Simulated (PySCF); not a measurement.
Two species compared at the same levels of theory.

First species: C9H8FP.
InChI=1S/C9H8FP/c1-6-7-4-2-3-5-8(7)11-9(6)10/h2-5,11H,1H3

Second species: C₃H₇NO.
Z-matrix (Å and degrees, GFN2-xTB geometry), rows numbered from 1:
```
C 
N   1  1.4420
C   2  1.3546  1  122.71
C   3  1.5158  2  113.38  1   179.98
O   3  1.2110  2  122.87  1     0.04
H   1  1.0921  2  110.91  3   119.03
H   1  1.0919  2  110.85  3  -119.58
H   1  1.0889  2  107.23  3    -0.31
H   2  1.0071  1  117.76  3  -179.93
H   4  1.0876  3  110.24  2    58.66
H   4  1.0855  3  109.15  2   178.64
H   4  1.0878  3  110.08  2   -61.55
```

Levels: PBE0/pcSseg-1 for dipole moment, HOMO energy, LUMO energy and HOMO–LUMO gap; GFN2-xTB for rotational constant A and rotational constant C. Geometries: GFN2-xTB. Each species is one conformer at its optimised geometry, gas phase, non-relativistic unless stated. Electronic properties by PySCF.

The conformers computed, where there is a choice (atom-mapped SMILES and torsion angles):
- `[CH3:1][NH:2][C:3]([CH3:4])=[O:5]`: C1–N2–C3–C4 180°

Task: Which has the higher LUMO energy?

Result: The second: 1.04 eV against -1.10 eV, a difference of 2.14 eV.

Task: Which has the higher HOMO–LUMO gap?

Result: The second: 8.26 eV against 5.35 eV, a difference of 2.91 eV.

Task: Which has the higher HOMO energy?

Result: The first: -6.45 eV against -7.22 eV, a difference of 0.77 eV.

Task: Which has the higher dipole moment?

Result: The second: 3.88 D against 1.83 D, a difference of 2.05 D.

Task: Which has the higher rotational constant A?

Result: The second: 9.943 GHz against 1.753 GHz, a difference of 8.190 GHz.

Task: Which has the higher rotational constant C?

Result: The second: 2.921 GHz against 0.564 GHz, a difference of 2.357 GHz.

On the first: The dipole equals about 6.1 × 10⁻³⁰ C·m (1 D = 3.33564 × 10⁻³⁰ C·m).

On the second: The dipole matches unit charges of opposite sign 0.81 Å apart (1 e·Å = 4.8032 D).

Time and hardware: of two timed runs behind this (PBE0/pcSseg-1 NMR shielding; inputs of 12 to 19 atoms), the shorter took 8.3 s of wall time and the longer 84 s, on one thread of Arm Neoverse N1 (where recorded). Some hosts were shared with other jobs, which can slow a run.
